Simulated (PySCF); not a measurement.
# NMR data sheet: C₅H₆F₄Si

| Quantity | Value |
| --- | --- |
| Formula | C5H6F4Si |
| SMILES | FC(F)=C(F)[C@@H]1C[C@H](F)[SiH2]1 |
| Point group of the computed structure | C1 |
| Degrees of unsaturation | 2 |
| Carbon signals | 5 |
| Proton signals | 6 |

Numbering as in the mapped SMILES `[F:1][C:2]([F:3])=[C:4]([F:5])[C@@H:6]1[CH2:7][C@H:8]([F:9])[SiH2:10]1`. Hydrogens are named by the atom that carries them. Ha(C7), Ha(Si10) are cis to C4 on the ring; Hb(C7), Hb(Si10) are trans to C4 on the ring.

Single conformer, no solvent, non-relativistic Hamiltonian. Coordinates at the GFN2-xTB level; shieldings: GIAO PBE0/pcSseg-1; PySCF 2.14.0 with density-fitted response routines.

Scale: $^{1}$H, $^{13}$C, $^{29}$Si against TMS; $^{19}$F against CFCl3 (reference shieldings calculated alike).

```tsv
carbon	δC, type	δH (multiplicity)	HMBC from (2–3 bonds)	span of the C tensor (ppm)
C2	165.1, C	–	H(C6)	91
C4	138.2, C	–	Ha(Si10), Hb(Si10), Hb(C7), Ha(C7), H(C6)	71
C6	18.5, CH	2.41 (m)	H(C8), Ha(Si10), Hb(Si10), Hb(C7), Ha(C7)	28
C7	37.7, CH2	Hb(C7) 3.10 (m); Ha(C7) 3.04 (m)	H(C8), Ha(Si10), Hb(Si10), H(C6)	55
C8	86.8, CH	5.37 (m)	Ha(Si10), Hb(Si10), Hb(C7), Ha(C7), H(C6)	108
```

Other nuclei:
| atoms | nucleus | environment | δ (ppm) | σ (ppm) |
| --- | --- | --- | --- | --- |
| Ha(Si10) | $^{1}$H | hydrogen on a silicon bonded to 2 C, in a 4-membered ring | 5.08 | 26.64 |
| Hb(Si10) | $^{1}$H | hydrogen on a silicon bonded to 2 C, in a 4-membered ring | 4.92 | 26.80 |
| F1 | $^{19}$F | vinylic fluorine | -110.0 | 281.0 |
| F3 | $^{19}$F | vinylic fluorine | -127.9 | 298.8 |
| F5 | $^{19}$F | vinylic fluorine | -191.1 | 362.0 |
| F9 | $^{19}$F | fluorine on an sp3 carbon | -220.5 | 391.5 |
| Si10 | $^{29}$Si | silicon bonded to 2 C, 2 H, in a 4-membered ring | -25.3 | 374.5 |

1. Carbon types of the structure: 2 × C, 2 × CH, 1 × CH2, leaving 2 H on heteroatoms.
2. δC 165.1, 138.2: fully substituted alkene carbon.
3. δC 86.8: sp3 CH bonded to F and Si; the inductive effect lowers its shielding.
4. δC 37.7: sp3 CH2 in a ring; saturated and bonded to C and H only.
5. δH 5.37: hydrogen on an sp3 CH bonded to F and Si; its carbon carries F, hence the downfield position.
6. δH 2.41: hydrogen on an allylic sp3 CH bonded to Si; allylic position.

Splittings by $^{19}$F in the carbon and heteronuclear signals aren't shown, as no couplings were computed. Shifts are as computed. Against solution values, carbons near 30 ppm lie about +3 ppm off and those near 130 ppm about +5 ppm. Of 1309 compounds with measured shifts, 239 miss one by over three times the rms of a fit or turn the order of signals round; such compounds aren't used in these exercises. Unscaled 19F shifts against computed CFCl3 carry errors that often reach 10 to 50 ppm. Multiplicities follow the n + 1 count of equivalent neighbours, as no J values were calculated; m marks all less simple cases, F and P coupling included.

Timing: the PBE0/pcSseg-1 NMR shielding run behind this (16 atoms in its input) took 72 s of wall time on one thread of Arm Neoverse N1, with a peak memory of 0.92 GiB. The host was shared with other jobs.
